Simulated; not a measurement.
`[NH2][Y]([F])[Cl]` + H–F → `[NH2][Y]([F])[F]` + HCl at 500 K and 1 bar (ligand exchange at a Y–Cl bond).

Isolated molecules relaxed with PBE0-D4/def2-TZVP; ΔE leaves out vibrations. CCSD(T)/CBS adds triple-zeta CCSD(T) − MP2 to the extrapolated MP2 energy (def2 sets, frozen cores). This one scheme is used for every species. def2 core potentials past Kr. For Y outer-core shells are correlated without core-valence functions, which leaves a few kJ/mol of doubt a bond. Each species was taken in one conformer, which may not be the lowest.

```json
{"species": "`[NH2][Y]([F])[Cl]`", "CCSD(T)/CBS energy (Eh)": "-653.94368", "H − E (kJ/mol)": "110.4", "S (J/(mol·K))": "404.6"}
{"species": "H–F", "CCSD(T)/CBS energy (Eh)": "-100.39570", "H − E (kJ/mol)": "39.4", "S (J/(mol·K))": "188.7"}
{"species": "`[NH2][Y]([F])[F]`", "CCSD(T)/CBS energy (Eh)": "-293.95464", "H − E (kJ/mol)": "111.0", "S (J/(mol·K))": "386.2"}
{"species": "HCl", "CCSD(T)/CBS energy (Eh)": "-460.38127", "H − E (kJ/mol)": "32.5", "S (J/(mol·K))": "201.9"}
```

H − E and S are ideal-gas, rigid-rotor, harmonic terms from PBE0-D4/def2-TZVP, for one conformer and one mirror image of each species. 1 Eh = 2625.50 kJ/mol, R = 8.31446 J/(mol·K).

By hand: ΔE, ΔH, ΔS and ΔG.

ΔE = (-293.95464) + (-460.38127) − (-653.94368) − (-100.39570) = 0.00347 Eh = 9.1 kJ/mol. Δ(H − E) = 111.0 + 32.5 − 110.4 − 39.4 = -6.3, so ΔH = 2.8 kJ/mol. ΔS = 386.2 + 201.9 − 404.6 − 188.7 = -5.2 J/(mol·K). ΔG = 2.8 − 500 × (-5.2)/1000 = 5.4 kJ/mol.

By hand: the equilibrium constant, and the temperature at which ΔG would vanish if ΔH and ΔS stayed fixed.

log₁₀ K = −ΔG/(RT ln 10) = -0.6. ΔH and −TΔS have one sign here, so there is no such temperature.

TΔS isn't small against ΔH here. The sign of ΔG lies within the doubt. A doubt of 5 kJ/mol in ΔE shifts log₁₀ K by 0.5 here. Other conformers and mirror images would add mixing entropy, several J/(mol·K) or more a flexible species. Modes under 60 cm⁻¹, often nearly free rotors, make the harmonic entropy too high. These are equilibria of isolated gas molecules and say nothing of rates. Largest T1 diagnostic: 0.014 (customary marks: 0.02 for closed shells, 0.045 for open ones).

ΔS is within the doubt of such terms, so its sign, and with it that verdict, could turn.

Wall-clock times of runs on species here (2 to 6 atoms): PBE0-D4/def2-TZVP relaxation (4 runs), 0.65 to 27 s each; PBE0-D4/def2-TZVP vibrational analysis (4 runs), 1.2 to 70 s each. They ran on 2 to 4 threads of Arm Neoverse V1 (where recorded). Some hosts were shared, and the program was a development build.
